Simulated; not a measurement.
Reactions of CH₄MoO₄ (`C[O][Mo](=[O])(=[O])[OH]`).

Computed with an electronic-structure code on PBE0-D4/def2-TZVP structures; ΔE is electronic, products minus reactants. CBS: MP2 limit from def2 TZ/QZ plus the TZ coupled-cluster correction, frozen cores. This one scheme is used for every species. Triplets are unrestricted, without spin–orbit coupling. def2 core potentials past Kr. For Mo, Na outer-core shells are correlated without core-valence functions, which leaves a few kJ/mol of doubt a bond. One conformer a species, not always the lowest.

Task: Order these by ΔE at CCSD(T)/CBS, lowest first. (An estimate is asked.)
A. `C[O][Mo](=[O])(=[O])[OH]` + NH₃ → `C[O][Mo]([NH2])(=[O])=[O]` + H₂O
B. `C[O][Mo](=[O])(=[O])[OH]` + `[Na][SH]` → `C[S][Na]` + `[O]=[Mo](=[O])([OH])[OH]`
C. `C[O][Mo](=[O])(=[O])[OH]` + CH₃OH → `C[O][Mo](=[O])(=[O])[O]C` + H₂O
D. `C[O][Mo](=[O])(=[O])[OH]` + HCl → `[O]=[Mo](=[O])([OH])[Cl]` + CH₃OH
E. `C[O][Mo](=[O])(=[O])[OH]` + NH₃ → `[NH2][Mo](=[O])(=[O])[OH]` + CH₃OH
F. `C[O][Mo](=[O])(=[O])[OH]` + H₂O → `[O]=[Mo](=[O])([OH])[OH]` + CH₃OH
G. `C[O][Mo](=[O])(=[O])[OH]` → `[CH2]` (triplet) + `[O]=[Mo](=[O])([OH])[OH]`

Result: D (-5.5 kcal/mol), C (-3.6 kcal/mol), B (-0.9 kcal/mol), F (+3.8 kcal/mol), A (+6.0 kcal/mol), E (+9.4 kcal/mol), G (+93.4 kcal/mol).

Largest T1 diagnostic: 0.025, for `[O]=[Mo](=[O])([OH])[OH]`.

Wall-clock times of runs on species here: PBE0-D4/def2-TZVP vibrational analysis (13 runs), 0.8 s to 3.4 min each. They ran on 2 to 4 threads of various AMD EPYC and Arm Neoverse processors (where recorded), plus one NVIDIA H100 GPU for one of the runs. Some shared hosts and GPUs; development build.
